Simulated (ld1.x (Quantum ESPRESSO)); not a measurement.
# Po (Z = 84): TM semilocal pseudisation with LDA (PZ), scalar-relativistic reference atom.

ld1.x (Quantum ESPRESSO) 7.5 input, shortened:

```
&input
   title='Po', zed=84., rel=1, dft='PZ', iswitch=3,
   config='[Xe] 4f14 5d10 6s2 6p4'
 /
 &inputp
   pseudotype=1, tm=.true., lloc=0,
   nlcc=.false.
 /
2
6P  2  1   4.00   0.00  2.35  2.35  0.0
6S  1  0   2.00   0.00  1.65  1.65  0.0
 &test
   configts(1)='6s2 6p4'
 /
```

All-electron outer shells of the reference configuration (LDA (PZ), scalar-relativistic, ld1.x):

| shell | level (eV) | outermost node (bohr) | outermost maximum (bohr) |
| --- | --- | --- | --- |
| 5p | -106.27 | 0.47 | 0.83 |
| 5d | -33.33 | 0.50 | 0.99 |
| 6s | -17.20 | 0.96 | 1.79 |
| 6p | -5.82 | 1.11 | 2.30 |

Does the generator finish with these settings?

Yes, a potential is produced and its reference levels are reproduced.

Estimate the cutoffs (Ry, on a coarse ladder) from which the occupation-weighted sum of valence levels, in a spherical-Bessel basis at the reference potential, stays within 10 and 1 mRy of its value at 400 Ry.

30 Ry and 70 Ry.

Which valence shell sets the plane-wave cutoff?

6s: its level needs 55 Ry to come within 1 mRy, against 15 Ry for 6p.

Tests: 6s2 6p3; 6s2 6p2; 6s2 6p1; 6s2 6p4.3; 6s2 6p3.5; 6s1 6p5; 6s0 6p6. Which has the largest error in its energy relative to the reference configuration, and how large is it?

6s2 6p1, with +76 meV (all-electron minus pseudo) on +52.59 eV.

Time and hardware: the run behind this took 1.9 s of wall time on one thread (processor not recorded).
